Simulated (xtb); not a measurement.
xtb input (GFN1-xTB):

```bash
xtb mol.xyz --gfn 1 --sp --chrg 0 --uhf 0
```
mol.xyz:
```
10

C     -1.52379418     0.06130286     0.07646245
C     -0.32880716    -0.32837335    -0.77946214
C      1.00775955    -0.07716829    -0.13590950
O      1.16751738     0.39077004     0.96138732
H     -1.52549417    -0.49086208     1.01625237
H     -1.49533263     1.12247111     0.32386088
H     -2.45717114    -0.14613921    -0.44755506
H     -0.32357628     0.20529229    -1.73836024
H     -0.35341482    -1.39076380    -1.05338353
H      1.88390076    -0.36072591    -0.75845780
```

End of the output:

```
         :::::::::::::::::::::::::::::::::::::::::::::::::::::
         ::                     SUMMARY                     ::
         :::::::::::::::::::::::::::::::::::::::::::::::::::::
         :: total energy             -14.257765711500 Eh    ::
         :: gradient norm              0.019346394235 Eh/a0 ::
         :: HOMO-LUMO gap              4.309017798026 eV    ::
         ::.................................................::
         :: SCC energy               -14.419503189281 Eh    ::
         :: -> electrostatic           0.047028080341 Eh    ::
         :: repulsion energy           0.164246549535 Eh    ::
         :: dispersion energy         -0.002509071754 Eh    ::
         :: halogen bond corr.         0.000000000000 Eh    ::
         :: add. restraining           0.000000000000 Eh    ::
         :: total charge              -0.000000000000 e     ::
         :::::::::::::::::::::::::::::::::::::::::::::::::::::

           -------------------------------------------------
          |                Property Printout                |
           -------------------------------------------------

    * Orbital Energies and Occupations

         #    Occupation            Energy/Eh            Energy/eV
      -------------------------------------------------------------
         1        2.0000           -0.7958825             -21.6571
         2        2.0000           -0.6840167             -18.6130
         3        2.0000           -0.6535528             -17.7841
         4        2.0000           -0.6232233             -16.9588
         5        2.0000           -0.6088411             -16.5674
         6        2.0000           -0.5955481             -16.2057
         7        2.0000           -0.5616688             -15.2838
         8        2.0000           -0.5524544             -15.0330
         9        2.0000           -0.5272555             -14.3474
        10        2.0000           -0.5076869             -13.8149
        11        2.0000           -0.4992954             -13.5865
        12        2.0000           -0.4489119             -12.2155 (HOMO)
        13                         -0.2905584              -7.9065 (LUMO)
        14                         -0.1407516              -3.8300
        15                         -0.1319311              -3.5900
        16                         -0.1131004              -3.0776
Note: The following floating-point exceptions are signalling: IEEE_DENORMAL
normal termination of xtb
        17                         -0.0941067              -2.5608
        18                         -0.0669130              -1.8208
        19                         -0.0559030              -1.5212
        20                          0.0827841               2.2527
        21                          0.1072157               2.9175
        22                          0.1807886               4.9195
        23                          0.2676864               7.2841
       ...                                ...                  ...
        28                          0.6774184              18.4335
      -------------------------------------------------------------
                  HL-Gap            0.1583535 Eh            4.3090 eV
             Fermi-level           -0.3697352 Eh          -10.0610 eV

  Mulliken/CM5 charges         n(s)   n(p)   n(d)
     1C    -0.07344 -0.22265   1.001  3.072  0.000
     2C    -0.07770 -0.18266   1.037  3.040  0.000
     3C     0.39141  0.37395   1.051  2.558  0.000
     4O    -0.46983 -0.52701   1.727  4.743  0.000
     5H     0.04435  0.09777   0.956  0.000  0.000
     6H     0.04435  0.09777   0.956  0.000  0.000
     7H     0.03036  0.08170   0.970  0.000  0.000
     8H     0.04871  0.10360   0.951  0.000  0.000
     9H     0.04871  0.10360   0.951  0.000  0.000
    10H     0.01309  0.07393   0.987  0.000  0.000

Wiberg/Mayer (AO) data.
largest (>0.10) Wiberg bond orders for each atom

 ---------------------------------------------------------------------------
     #   Z sym  total        # sym  WBO       # sym  WBO       # sym  WBO
 ---------------------------------------------------------------------------
     1   6 C    3.994 --     2 C    1.018     7 H    0.989     6 H    0.986
                             5 H    0.986
     2   6 C    3.995 --     1 C    1.018     3 C    1.005     9 H    0.952
                             8 H    0.952
     3   6 C    3.848 --     4 O    1.854     2 C    1.005    10 H    0.942
     4   8 O    2.012 --     3 C    1.854
     5   1 H    1.003 --     1 C    0.986
     6   1 H    1.003 --     1 C    0.986
     7   1 H    1.004 --     1 C    0.989
     8   1 H    1.005 --     2 C    0.952
     9   1 H    1.005 --     2 C    0.952
    10   1 H    1.011 --     3 C    0.942
 ---------------------------------------------------------------------------

Topologies differ in total number of bonds
Writing topology from bond orders to xtbtopo.mol

 dipole moment from electron density (au)
     X       Y       Z
  -0.4125  -0.5660  -1.3367  total (Debye):    3.836

           -------------------------------------------------
          | TOTAL ENERGY              -14.257765711500 Eh   |
          | GRADIENT NORM               0.019346394235 Eh/α |
          | HOMO-LUMO GAP               4.309017798026 eV   |
           -------------------------------------------------

------------------------------------------------------------------------
------------------------------------------------------------------------
 total:
 SCF:
```
